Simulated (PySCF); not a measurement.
## MF for M along the halogens

CCSD(T) with double-zeta basis sets in PySCF, for the lowest determinant that a PBE0 search found; no spin–orbit coupling. De refers to high-spin ground-configuration atoms.

| M | basis | reference, frozen orbitals | state (unpaired electrons) | Re (Å) | ωe (cm⁻¹) | De (eV) |
| --- | --- | --- | --- | --- | --- | --- |
| F | def2-SVP | RHF, 2 | singlet (closed shell) | 1.435 | 834 | 1.27 |
| Cl | x2c-SVPall | RHF, 6 | singlet (closed shell) | 1.677 | 718 | 2.02 |
| Br | def2-SVP | RHF, 10 | singlet (closed shell) | 1.801 | 629 | 2.09 |
| I | def2-SVP | RHF, 5 | singlet (closed shell) | 1.961 | 598 | 2.25 |
| At | def2-SVP | RHF, 5 | singlet (closed shell) | 2.058 | 557 | 2.18 |

The shortest bond is that of F2 (1.435 Å), the longest that of AtF (2.058 Å).

The rows differ in basis set, which adds steps of its own.

Down a group the atoms grow and get heavier, so bonds lengthen and wavenumbers fall; this series shows no clear exception.

Correlated steps freeze the inner cores (2 to 10 orbitals); shallow outer-core shells are correlated. Correlated levels converge slowly with the basis: in double zeta they bind strong bonds too weakly, by up to about 1 eV, and carry superposition errors of some tenths. These are scalar-relativistic numbers at best; spin–orbit coupling would shift them, the dissociation energy most. Where the molecule has an RHF reference, its open-shell atoms are computed with UHF.
